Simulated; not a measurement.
Polarisability of the oxygen ion O4+, [He] 2s2, at imaginary frequency. All-electron calculation, scalar-relativistic Kohn-Sham, LDA (Slater exchange, VWN5 correlation), spin-unpolarised, spherical densities, finite nucleus; Fermi nuclear charge, rms radius 2.6991 fm. Program: a radial shooting solver on a logarithmic mesh with Libxc functionals. Response by self-consistent Sternheimer equations with the Hartree and adiabatic LDA kernel, the relativistic mass of each level held fixed and spin-orbit coupling left out.

w (hartree)  alpha1(iw) (bohr^3)  alpha2(iw) (bohr^5)
0.00266                    1.191               0.5161
0.0143                     1.190               0.5161
0.0360                     1.188               0.5160
0.0697                     1.179               0.5158
0.118                      1.158               0.5151
0.186                      1.112               0.5137
0.280                      1.027               0.5107
0.413                     0.8878               0.5046
0.605                     0.6968               0.4920
0.892                     0.4863               0.4666
1.35                      0.3025               0.4159
2.12                      0.1700               0.3239
3.59                     0.08364               0.1920
6.94                     0.03184              0.07141
17.5                    0.007537              0.01294

Static values: alpha1 = 1.191 bohr^3 (0.1765 angstrom^3; uncoupled 2.233), alpha2 = 0.5161 bohr^5, alpha3 = 0.7413 bohr^7. C6 = 0.8060, C8 = 2.866, triple-dipole C9 = 0.6893 atomic units. One-pole (London) frequency 4 C6 / (3 alpha1^2) = 0.758 hartree, against 3.758 for minus the highest occupied eigenvalue.

Timing: the run behind this took 0.17 s of wall time on one thread (processor not recorded).
